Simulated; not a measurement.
Kinetic energies: the exact non-interacting value of the Kohn-Sham orbitals and orbital-free approximations, in hartree. Species: Au [Xe] 4f14 5d10 6s1; Bi3+ [Hg]; Ne7+ [He] 2s1; Cm3+ [Rn] 5f7; Cr+ [Ar] 3d5. Method: non-relativistic Kohn-Sham, exchange-only B88, spin-polarised, spherical densities, point nucleus; computed with a radial shooting solver on a logarithmic mesh with Libxc functionals. Every spin shell is full or empty, so the densities are truly spherical. Functionals are evaluated on that one density, not self-consistently.

\begin{tabular}{lrrrrr}
functional & Au & Bi3+ & Ne7+ & Cm3+ & Cr+ \\ \hline
exact & 17865.7 & 20094.0 & 102.605 & 28391.7 & 1043.23 \\
Thomas-Fermi & 17036 & 19179 & 92.418 & 27160 & 973.19 \\
von Weizsacker & 6351.9 & 7026.3 & 95.931 & 9452.6 & 557.25 \\
TF + vW/9 & 17741 & 19960 & 103.08 & 28211 & 1035.1 \\
TF + vW/5 & 18306 & 20584 & 111.60 & 29051 & 1084.6 \\
LC94 & 17867 & 20100 & 102.88 & 28404 & 1042.9 \\
revAPBEK & 17897 & 20132 & 103.67 & 28444 & 1046.9 \\
Perdew 92 & 17743 & 19961 & 103.10 & 28213 & 1035.2 \\
Thakkar & 17725 & 19937 & 103.08 & 28161 & 1039.2 \\
Pearson & 17714 & 19929 & 98.501 & 28173 & 1028.9 \\
DePristo-Kress & 17829 & 20056 & 102.48 & 28338 & 1042.2 \\
Ernzerhof & 17779 & 20001 & 105.95 & 28264 & 1040.0 \\
\end{tabular}

Run times: 5 timed runs behind this took 0.11 to 0.45 s of wall time each (median 0.4 s), on one thread of Arm Neoverse N1. The hosts were shared, so the times are rough.
